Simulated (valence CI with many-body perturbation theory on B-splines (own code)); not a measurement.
# Hs LX: E2, M1 decay

Computed by relativistic CI+MBPT: three valence electrons over a frozen Dirac-Fock core [Kr] 4d10, a basis of 8 s, 8 p, 9 d, 9 f, 6 g, 3 h, 2 i functions for each j, with the one-electron correlation potential Σ1, the two-electron term Σ2, the three-electron term Σ3, Breit, model QED; selected CI, second order for the rest, scaled by the run's own slope (own B-spline code, finite nucleus).

The last digits are not significant, and no measured levels were compared; by estimate large intervals hold to a few tenths of a per cent, small ones and those within an open d or f shell to about a per cent. Core correlation moves these levels by up to 11000 cm⁻¹, and in measured spectra 5 to 20 % of such shifts remained as error; rates that hang on mixing are uncertain with them. Only levels of the ground parity were solved; by the run's estimate the other parity begins above the list, which can be wrong where configurations are misplaced. The start configuration was taken from a lighter ion of the sequence.

Lines 1 to 50 of 120 in falling wavelength, among levels below 142.28 eV, chosen from the decays that carry over 1 % of a level's rate. Wavelengths and rates use the calculated energies. Electric multipoles are in the length gauge, E1 and E2 with the static RPA response of the core. Weak lines are less certain than strong ones. Lines between different terms over intervals too small for the method are left out, as are lines whose strength nearly cancels. The highest levels of a list are the least certain. Branching is blank where the lifetime is uncertain.

Levels are named by their leading jj configuration (3d3/2^4 stands for four electrons in 3d with j = 3/2), which in mixed levels can hold well under half, so a name can repeat and another be missing. Letters in brackets count levels of one name in rising energy.

```
λ vac (nm)                       Upper                       Lower  Type   A (s⁻¹)  Branch %
     316.1   (4f5/2^2 4f7/2) J=9/2 [b]  (4f5/2^2 4f7/2) J=11/2 [b]    M1  1.97e+02       1.9
     287.2      (4f5/2^2 4f7/2) J=15/2      (4f5/2^2 4f7/2) J=13/2    M1  2.86e+02     100.0
     196.7             (4f5/2^3) J=5/2             (4f5/2^3) J=3/2    M1  3.96e+01      91.8
     180.8   (4f5/2^2 4f7/2) J=9/2 [b]   (4f5/2^2 4f7/2) J=7/2 [b]    M1  1.66e+03      16.1
     169.5   (4f5/2^2 4f7/2) J=3/2 [b]   (4f5/2^2 4f7/2) J=3/2 [a]    M1  1.55e+03       1.1
     152.7  (4f5/2^2 4f7/2) J=11/2 [b]      (4f5/2^2 4f7/2) J=13/2    M1  4.34e+02       2.5
     147.0      (4f5/2^2 4f7/2) J=13/2  (4f5/2^2 4f7/2) J=11/2 [a]    M1  3.66e+03      99.1
     105.4  (4f5/2^2 4f7/2) J=11/2 [b]   (4f5/2^2 4f7/2) J=9/2 [a]    M1  1.07e+03       6.2
     83.60   (4f5/2^2 4f7/2) J=7/2 [c]   (4f5/2^2 4f7/2) J=9/2 [b]    M1  2.75e+03       3.7
     79.06   (4f5/2^2 4f7/2) J=9/2 [b]   (4f5/2^2 4f7/2) J=9/2 [a]    M1  1.95e+03      19.0
     78.09             (4f5/2^3) J=5/2             (4f5/2^3) J=9/2    E2  3.48e+00       8.1
     74.90  (4f5/2^2 4f7/2) J=11/2 [b]  (4f5/2^2 4f7/2) J=11/2 [a]    M1  1.15e+03       6.7
     64.69   (4f5/2^2 4f7/2) J=7/2 [c]   (4f5/2^2 4f7/2) J=5/2 [b]    M1  1.69e+04      22.6
     60.80   (4f5/2 4f7/2^2) J=7/2 [c]   (4f5/2 4f7/2^2) J=7/2 [a]    M1  6.04e+03       1.9
     60.55   (4f5/2^2 4f7/2) J=9/2 [b]  (4f5/2^2 4f7/2) J=11/2 [a]    M1  4.17e+02       4.1
     60.54   (4f5/2 4f7/2^2) J=5/2 [c]   (4f5/2 4f7/2^2) J=5/2 [b]    M1  1.01e+04       2.0
     57.17   (4f5/2^2 4f7/2) J=7/2 [c]   (4f5/2^2 4f7/2) J=7/2 [b]    M1  1.90e+03       2.5
     56.06   (4f5/2 4f7/2^2) J=5/2 [c]   (4f5/2 4f7/2^2) J=3/2 [b]    M1  2.83e+04       5.5
     54.17   (4f5/2 4f7/2^2) J=7/2 [b]   (4f5/2^2 4f7/2) J=7/2 [c]    M1  6.79e+04      13.0
     49.53            (4f7/2^3) J=15/2      (4f5/2 4f7/2^2) J=17/2    M1  1.11e+04       1.2
     47.19   (4f5/2^2 4f7/2) J=7/2 [c]   (4f5/2^2 4f7/2) J=7/2 [a]    M1  1.36e+03       1.8
     46.85   (4f5/2 4f7/2^2) J=9/2 [c]   (4f5/2^2 4f7/2) J=7/2 [c]    M1  1.74e+04          
     46.45   (4f5/2^2 4f7/2) J=7/2 [c]   (4f5/2^2 4f7/2) J=5/2 [a]    M1  1.17e+04      15.7
     45.75   (4f5/2^2 4f7/2) J=5/2 [a]             (4f5/2^3) J=5/2    M1  3.08e+04       9.2
     45.13   (4f5/2^2 4f7/2) J=3/2 [a]             (4f5/2^3) J=5/2    M1  1.96e+04       6.2
     45.05   (4f5/2^2 4f7/2) J=7/2 [a]             (4f5/2^3) J=5/2    M1  9.96e+03      10.3
     44.28  (4f5/2 4f7/2^2) J=11/2 [a]  (4f5/2^2 4f7/2) J=11/2 [b]    M1  2.41e+04       5.4
     43.04   (4f5/2 4f7/2^2) J=9/2 [b]   (4f5/2^2 4f7/2) J=9/2 [b]    M1  1.11e+05      16.2
     41.92  (4f5/2 4f7/2^2) J=13/2 [a]      (4f5/2^2 4f7/2) J=13/2    M1  8.38e+04       8.9
     41.38   (4f5/2 4f7/2^2) J=3/2 [a]   (4f5/2^2 4f7/2) J=3/2 [b]    M1  1.38e+04       1.9
     41.36   (4f5/2 4f7/2^2) J=7/2 [c]   (4f5/2^2 4f7/2) J=7/2 [c]    M1  8.01e+04      24.7
     41.16   (4f5/2 4f7/2^2) J=3/2 [a]   (4f5/2^2 4f7/2) J=5/2 [b]    M1  4.15e+04       5.7
     39.65   (4f5/2 4f7/2^2) J=7/2 [a]   (4f5/2^2 4f7/2) J=7/2 [b]    M1  5.44e+04       7.7
     39.63  (4f5/2 4f7/2^2) J=11/2 [b]   (4f5/2^2 4f7/2) J=9/2 [b]    M1  8.31e+04          
     39.20      (4f5/2 4f7/2^2) J=15/2      (4f5/2^2 4f7/2) J=15/2    M1  2.00e+05          
     38.62   (4f5/2^2 4f7/2) J=7/2 [b]             (4f5/2^3) J=5/2    M1  4.02e+05      97.8
     37.71   (4f5/2 4f7/2^2) J=5/2 [a]   (4f5/2^2 4f7/2) J=3/2 [b]    M1  4.49e+04       9.9
     37.12   (4f5/2^2 4f7/2) J=5/2 [a]             (4f5/2^3) J=3/2    M1  3.05e+05      90.8
     36.86             (4f7/2^3) J=9/2   (4f5/2 4f7/2^2) J=9/2 [b]    M1  4.96e+04       5.1
     36.71   (4f5/2^2 4f7/2) J=3/2 [a]             (4f5/2^3) J=3/2    M1  2.96e+05      93.8
     36.43            (4f7/2^3) J=15/2      (4f5/2 4f7/2^2) J=15/2    M1  2.52e+05      26.8
     36.38   (4f5/2 4f7/2^2) J=9/2 [a]   (4f5/2^2 4f7/2) J=7/2 [a]    M1  1.73e+05      22.3
     36.08  (4f5/2^2 4f7/2) J=11/2 [a]             (4f5/2^3) J=9/2    M1  6.01e+05     100.0
     35.97            (4f7/2^3) J=11/2  (4f5/2 4f7/2^2) J=11/2 [b]    M1  1.95e+05      19.9
     35.80   (4f5/2^2 4f7/2) J=5/2 [b]             (4f5/2^3) J=5/2    M1  2.32e+05      60.4
     35.64   (4f5/2^2 4f7/2) J=3/2 [b]             (4f5/2^3) J=5/2    M1  1.31e+05      95.3
     35.22  (4f5/2 4f7/2^2) J=11/2 [b]  (4f5/2^2 4f7/2) J=11/2 [b]    M1  2.44e+05          
     35.11       (4f5/2 4f7/2^2) J=1/2   (4f5/2^2 4f7/2) J=3/2 [b]    M1  3.71e+05      82.4
     35.01       (4f5/2 4f7/2^2) J=1/2       (4f5/2^2 4f7/2) J=1/2    M1  4.68e+04      10.4
     34.87   (4f5/2 4f7/2^2) J=5/2 [a]   (4f5/2^2 4f7/2) J=7/2 [b]    M1  6.74e+04      14.9
```

Timing: the calculation behind this took 91 s (wall time) on one thread of Intel Xeon at 2.3 GHz. The host was shared with other jobs, which can slow a run.
